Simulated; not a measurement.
The gradient vanishes at this geometry of SiF2(OH)2.

```xyz
7

Si     0.1272     0.0000     0.3519
F      0.1104     0.0000     1.9215
F      1.6286     0.0000    -0.1580
O     -0.5970     1.3641    -0.1182
H     -0.3362     1.7798    -0.9395
O     -0.5970    -1.3641    -0.1182
H     -0.3362    -1.7798    -0.9395
```
Charge 0, spin multiplicity 1.

Task: A frequency calculation with PBE0/def2-TZVP, restricted follows. What does it show?

Result: First-order saddle, 226i cm⁻¹. Vibrational wavenumbers (cm⁻¹): 226i, 149, 248, 293, 358, 382, 392, 762, 769, 820, 965, 1027 (the lowest ones). The lowest imaginary mode moves mainly H7, H5. Stepping along it and relaxing lowers the energy by 6.72 kJ/mol: the bonds are kept, in a shape that is tetrahedral (that point against this one: another conformation, H–O–Si–O torsions 38/166° against 92°), and the point group is then C1 (minimum).
